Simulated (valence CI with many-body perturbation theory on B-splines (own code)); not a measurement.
Values are calculated unless marked as measured or tabulated.
**Fr24+: input, log and results**

Level of theory: valence CI with perturbative core correlation (CI+MBPT): three valence electrons over a frozen Dirac-Fock core [Kr] 4d10 4f14, a basis of 7 s, 7 p, 5 d, 1 f functions for each j, with the one-electron correlation potential Σ1 (screened to all orders), the two-electron term Σ2, the three-electron term Σ3, Breit, model QED; selected single and double excitations, second order for the rest, scaled by the run's own slope (own B-spline code, finite nucleus).

Command, and the settings that its task file holds:

```sh
python run_cv.py task.json out
```

```
atom Fr  Z=87  mass_number=223  rms_radius_fm=5.6951
core [Kr] 4d10 4f14
valence 5s2 5p1
avg = 1
basis = S
breit = 1
cap = 10000
capref = 1200
cscale = 1
de = 0.0
dress = 0
eps = 2e-08
extrap = 1
h = 0.27
hh = 1
l2 = 3
lcore = 6
maxit = 60
n2 = 5
natural = 1
nlev = 20
nno = [4, 4, 3, 0, 0]
nroot = 26
nsp = [3, 3, 2, 1, 0]
pt2 = 1
qed = 1
rpa = 1
s1 = 1
s2 = 1
s3 = 1
screen = 1
tol = 2e-05
whole = 1
```

It took 68 s on 1 thread of Arm Neoverse V2, with other jobs on the host.

Log. The first blocks belong to the next ion, which gives the ionisation energy. Fields: 2J, parity (1 odd), roots, reference size, generating configurations, candidates as configurations/state functions, variational space P, stored matrix elements, Davidson steps; e2 is the range of second-order energies in hartree. The first line gives the box (bohr), its intervals, the orbitals and the steps of their self-consistent field. Window is the range of levels sought, series limit the energy at which the first omitted orbital would enter, core excitation an estimate of the first excitation out of the core, left out the lowest levels not solved, and shifts from estimates the range by which levels moved from their first estimate, all in cm⁻¹.

```
rmax 6.0 intervals 59 orbitals 33 references ['5s2 5p', '5s 5p2', '5s2 5d', '5p3', '5s 5p 5d'] scf 3 t 1.0
2J=0 par=0 roots 2 ref 15 generators 3 cand 101/101 P 116/116 nnz 0 it 0
   second order: generators 9 cand 0/0 e2 -0.00000 -0.00000
reference levels 506, estimated 11, window 874943 1/cm; series limit 3338391, core excitation 1093679
2J=1 par=1 roots 1 ref 41 generators 3 cand 615/907 P 310/457 nnz 0 it 0
2J=1 par=1 roots 1 ref 41 generators 5 cand 741/1102 P 400/595 nnz 0 it 0
   second order: generators 8 cand 818/1204 e2 -0.00000 -0.00000
2J=3 par=1 roots 1 ref 64 generators 3 cand 702/1385 P 347/652 nnz 0 it 0
2J=3 par=1 roots 1 ref 64 generators 6 cand 845/1754 P 466/879 nnz 0 it 0
   second order: generators 10 cand 894/1820 e2 -0.00000 -0.00000
2J=1 par=0 roots 3 ref 46 generators 6 cand 549/818 P 614/892 nnz 0 it 0
2J=1 par=0 roots 3 ref 46 generators 9 cand 450/670 P 733/1059 nnz 0 it 0
   second order: generators 16 cand 717/1047 e2 -0.00000 -0.00000
2J=3 par=0 roots 3 ref 68 generators 7 cand 854/1783 P 661/1290 nnz 0 it 0
2J=3 par=0 roots 3 ref 68 generators 10 cand 725/1528 P 793/1542 nnz 0 it 4
   second order: generators 18 cand 922/1929 e2 -0.00000 -0.00000
2J=5 par=0 roots 2 ref 67 generators 4 cand 403/889 P 600/1145 nnz 0 it 0
2J=5 par=0 roots 2 ref 67 generators 10 cand 726/1613 P 704/1374 nnz 0 it 3
   second order: generators 15 cand 972/2192 e2 -0.00000 -0.00000
left out: unestimated 1275024, estimated 1233272, shifts from estimates 0 to 5
operators 5.4
```

The Davidson iterations converged.

No measured levels were compared; by estimate levels hold to about 250 cm⁻¹ or 0.2 % of their energy and the worst to 1 %, as in measured heavy ions of charge 2 to 7. The list stops below the first excitations out of the core.

| Quantity | Value |
| --- | --- |
| Valence energy | -85.49984 hartree |
| Ionisation energy | 707.55 eV (NIST: 720 ± 40 eV (theoretical)) |
| Reference configurations for the orbitals | 5s2 5p, 5s 5p2, 5s2 5d, 5p3, 5s 5p 5d |
| Radial orbitals | 33 |
| Box radius | 5.973 bohr |
| Largest variational space | 1542 |
| Lowest levels | (5s^2 5p1/2) J=1/2 0, (5s^2 5p3/2) J=3/2 383760, (5s 5p1/2^2) J=1/2 453750, (5s 5p1/2 5p3/2) J=3/2 [a] 781170, (5s 5p1/2 5p3/2) J=5/2 818200, (5s 5p1/2 5p3/2) J=3/2 [b] 867390 cm⁻¹ |

Levels are named by their leading jj configuration (3d3/2^4 stands for four electrons in 3d with j = 3/2), which in mixed levels can hold well under half, so a name can repeat and another be missing. Letters in brackets count levels of one name in rising energy.
